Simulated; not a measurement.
**A barrier at the coupled-cluster level**

Start structure (C5H13B, closed shell), relaxed at PBE0-D4/def2-TZVP:

```
19
angstrom
B -0.1075 0.2989 0.9187
C 0.4552 1.7303 0.5990
C -1.6590 0.0558 0.9239
C 0.8674 -0.8308 1.4109
C -0.1907 -1.1931 -2.0569
C 0.6866 -0.2361 -2.3138
H 0.1763 2.3910 1.4326
H 1.5404 1.7878 0.4892
H -0.0163 2.1689 -0.2852
H -2.2448 0.8063 0.3883
H -1.9320 -0.9388 0.5607
H -1.9861 0.0815 1.9741
H 1.2350 -0.5445 2.4068
H 1.7635 -0.8996 0.7866
H 0.4205 -1.8233 1.5019
H -1.2230 -1.1205 -2.3817
H 0.0864 -2.0869 -1.5085
H 0.4092 0.6593 -2.8593
H 1.7186 -0.3063 -1.9874
```

The step: C₃H₉B ([CH3][B]([CH3])[CH3]) + C₂H₄ (C=C) → C₅H₁₃B ([CH3][CH2][CH2][B]([CH3])[CH3]); bonds formed: B1–C5, C2–C6; bonds broken: B1–C2. Basis: def2-TZVPP and def2-QZVPP; cores frozen in the correlated methods. Extrapolation: Hartree–Fock as exp(−7.88 √X), correlation as X^−2.97. Energies below are by CCSD(T) at an estimated basis limit (MP2 extrapolated from triple and quadruple zeta, plus CCSD(T) − MP2 in triple zeta).

Question: What are the electronic barrier and the energy of the step, from the start structure to the end structure? (Judge from chemistry; the value comes from the calculation.)

Answer: By the calculation: Barrier 110.0 kJ/mol; step energy -89.5 kJ/mol (downhill); reverse barrier, their difference, 199.5 kJ/mol. Barrier and step energy count from the start structure, the reverse barrier from the end structure.

The saddle point: One imaginary mode of 502i cm⁻¹.
```tsv
pair	start (Å)	saddle (Å)	end (Å)
B1–C5	3.33	1.66	1.57
C2–C6	3.52	2.00	1.52
B1–C2	1.57	1.87	3.27
```

Zero-point energy (harmonic, PBE0-D4): ZPE is 432.8 kJ/mol at the start and 448.6 kJ/mol at the saddle, so the barrier goes from 110.0 to 125.8 kJ/mol.

No T1 diagnostic of these runs exceeds 0.011.

Labels in which every atom is bracketed show which atoms are joined, not bond orders.

For scale, one of the runs: CCSD(T)/def2-TZVPP, 368 basis functions, launched by `dft run in.yaml --threads 4 --pin off --events-out ev --progress --plain --max-ram 63488MiB --backend cuda --devices 0, --max-vram 37GiB`. Time: 7 s of wall clock on 4 CPU threads of an AMD EPYC 7R13 and a share of one NVIDIA H100; the host was shared. Peak host memory: 0.88 GiB.
